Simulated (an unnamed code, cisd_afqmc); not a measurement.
System: TiH$_{3}$F, charge 0, singlet. TiH3F (SMILES [F][TiH3]).
B3LYP-D3(BJ)/def2-TZVP minimum from the unnamed code:
```
Ti
F 1 1.7440
H 1 1.6927 2 109.40
H 1 1.6927 3 109.54 2 -119.91
H 1 1.6927 3 109.54 4 -120.18
```

Total energies in cc-pwCVTZ-DK, 22 correlated electrons, 6 frozen orbitals. Radicals and triplets start from unrestricted determinants; spin-orbit coupling is neglected. The -DK rows use spin-free X2C, correlate 3s3p of the metal (1s2s2p frozen) and give its partners the cc-pVXZ-DK valence sets. The Monte Carlo rows (phaseless AFQMC, CISD trial, step 0.005/hartree) carry one-sigma bars that omit the constraint's bias. Outlying blocks are dropped, and bars are widened where a walk drifts. Over all cases where full CI ran beside it in this data, AFQMC minus full CI had a median of +0.1 mEh and passed +0.4 mEh in a tenth of the cases. The T1 diagnostic of H3FTi ([F][TiH3], singlet) reaches 0.032 in the sets run.

```csv
method,program,energy (Eh),minus AFQMC/CISD (mEh)
HF,unnamed code,-954.06090,826.6 ± 0.8
MP2,unnamed code,-954.82957,57.9 ± 0.8
CCSD,unnamed code,-954.84925,38.2 ± 0.8
CCSD(T),unnamed code,-954.88449,3.0 ± 0.8
AFQMC/CISD,cisd_afqmc,-954.8875 ± 0.0008,0.0
```
